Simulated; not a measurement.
Reactions of FH₄ISi₂ (`F[SiH]([SiH3])I`).

Calculated with an electronic-structure code (gas phase, PBE0-D4/def2-TZVP geometries, no zero-point term in ΔE). CCSD(T)/CBS adds triple-zeta CCSD(T) − MP2 to the extrapolated MP2 energy (def2 sets, frozen cores). This one scheme is used for every species, atoms too. DFT in def2-TZVPP. No spin–orbit coupling; open shells (•) take unrestricted orbitals. Spin–orbit coupling would lower the free atoms: strongly for I. def2 core potentials past Kr. Bonds to I are less sure, by a few kJ/mol each and by 10 to 20 or more in all where they break to atoms, as the def2 sets lack core-valence functions. One conformer a species, not always the lowest.

```json
{"reaction": "`F[SiH]([SiH3])I` → `F[SiH2]I` + `[SiH2]`", "r2SCAN-D4 (kcal/mol)": "62.2", "CCSD(T)/CBS(def2) (kcal/mol)": "56.5"}
{"reaction": "`F[SiH]([SiH3])I` + `[NH2][Al]([OH])[SH]` → `[NH2][Al]([SH])[O][SiH3]` + `F[SiH2]I`", "r2SCAN-D4 (kcal/mol)": "-25.4", "CCSD(T)/CBS(def2) (kcal/mol)": "-26.7"}
{"reaction": "`F[SiH]([SiH3])I` + HCl → `F[SiH]([SiH3])Cl` + HI", "r2SCAN-D4 (kcal/mol)": "-3.4", "CCSD(T)/CBS(def2) (kcal/mol)": "-2.3"}
{"reaction": "`F[SiH]([SiH3])I` + CH₃OH → `CO[SiH](F)[SiH3]` + HI", "r2SCAN-D4 (kcal/mol)": "-4.3", "CCSD(T)/CBS(def2) (kcal/mol)": "-4.0"}
{"reaction": "`F[SiH]([SiH3])I` → I• + `F[SiH][SiH3]`•", "r2SCAN-D4 (kcal/mol)": "80.8", "CCSD(T)/CBS(def2) (kcal/mol)": "86.5"}
{"reaction": "`F[SiH]([SiH3])I` + `OB(O)O[SiH3]` → `OB(O[SiH3])O[SiH3]` + `F[SiH2]I`", "r2SCAN-D4 (kcal/mol)": "-19.6", "CCSD(T)/CBS(def2) (kcal/mol)": "-21.2"}
{"reaction": "`F[SiH]([SiH3])I` + H–F → `F[SiH](F)[SiH3]` + HI", "r2SCAN-D4 (kcal/mol)": "-13.5", "CCSD(T)/CBS(def2) (kcal/mol)": "-11.8"}
{"reaction": "`F[SiH]([SiH3])I` + CH₄ → `C[SiH]([SiH3])I` + H–F", "r2SCAN-D4 (kcal/mol)": "31.6", "CCSD(T)/CBS(def2) (kcal/mol)": "29.4"}
{"reaction": "`F[SiH]([SiH3])I` + silanol → `F[SiH]([SiH3])O[SiH3]` + HI", "r2SCAN-D4 (kcal/mol)": "-7.6", "CCSD(T)/CBS(def2) (kcal/mol)": "-7.7"}
{"reaction": "`F[SiH]([SiH3])I` + H₂O → `O[SiH](F)I` + SiH₄", "r2SCAN-D4 (kcal/mol)": "-27.9", "CCSD(T)/CBS(def2) (kcal/mol)": "-27.2"}
```

Largest T1 diagnostic: 0.015, for `F[SiH][SiH3]`•.

Wall-clock times of runs on species here (2 to 13 atoms): PBE0-D4/def2-TZVPP single point (22 runs), 0.15 to 4.7 s each on 2 to 4 threads; r2SCAN-D4/def2-TZVPP single point (22 runs), 0.45 to 7.5 s each on 2 to 4 threads; CCSD(T)/def2-TZVPP single point (22 runs), 0.25 s to 14 min each on 2 to 4 threads, plus one NVIDIA H100 GPU for one of the runs; PBE0-D4/def2-TZVP relaxation (22 runs), 0.65 to 78 s each on 2 to 4 threads; PBE0-D4/def2-TZVP vibrational analysis (21 runs), 0.8 s to 3.6 min each on 2 to 4 threads. They ran on various AMD EPYC and Arm Neoverse processors (where recorded). Some hosts and some GPUs were shared, so the times are rough. The program was a development build.
